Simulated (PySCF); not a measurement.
**Spinor energies of Bh(72+) (bohrium, charge +72)**

Start: [Ar] 3d10 4s2 4p5; 4p1/2 filled at m_j = +1/2; 4p3/2 filled at m_j = -3/2, -1/2, +1/2, +3/2. Calculated with PySCF 2.14 in an uncontracted even-tempered set (15 s from 15 bohr⁻², ratio 2.8; 14 p from 20 bohr⁻², ratio 2.8; 9 d from 35 bohr⁻², ratio 2.8; 4 f from 83 bohr⁻², ratio 3): generalised Hartree-Fock with the X2C-1e Hamiltonian and a Gaussian nucleus; one run each with spin-orbit coupling (SO) screened by Boettger's factors, then bare. This is a chosen level, not necessarily the ground level.

```csv
spinor shell,electrons,"ε, screened SO (eV)","ε, bare SO (eV)",weight of nominal j (bare SO),"rms radius, bare SO (bohr)"
1s1/2,2,-174786.6,-174775.8,1.000,0.0118
2s1/2,2,-38831.3,-38827.9,1.000,0.0483
2p1/2,2,-37804.5,-37992.2,1.000,0.0395
2p3/2,4,-29420.3,-29385.7,1.000,0.0514
3s1/2,2,-13701.1,-13700.0,1.000,0.123
3p1/2,2,-13241.8,-13286.8,1.000,0.115
3p3/2,4,-11143.9,-11134.9,1.000,0.137
3d3/2,4,-10485.8,-10511.4,1.000,0.117
3d5/2,6,-10100.4,-10085.3,1.000,0.123
4s1/2,2,-6537.4,-6537.1,1.000,0.257
4p1/2,1,-6353.2,-6368.3,1.000,0.248
4p3/2,4,-5635.0,-5631.9,1.000,0.274
```

```
   quantity   screened SO       bare SO
E (hartree)  -36890.45294  -36902.68508
        M_J           1/2           1/2
       ⟨J²⟩         0.750         0.750
       ⟨L²⟩         2.365         2.385
       ⟨S²⟩         1.115         1.135
```

Each row is a mean over spinors that exchange with the open shell spreads, by up to 13.720 eV (3p1/2).

Breit and QED terms are absent; they matter most for the inner s and p1/2 levels.

Densities and radii are taken from the X2C orbitals without a picture-change correction, which distorts them close to the nucleus.
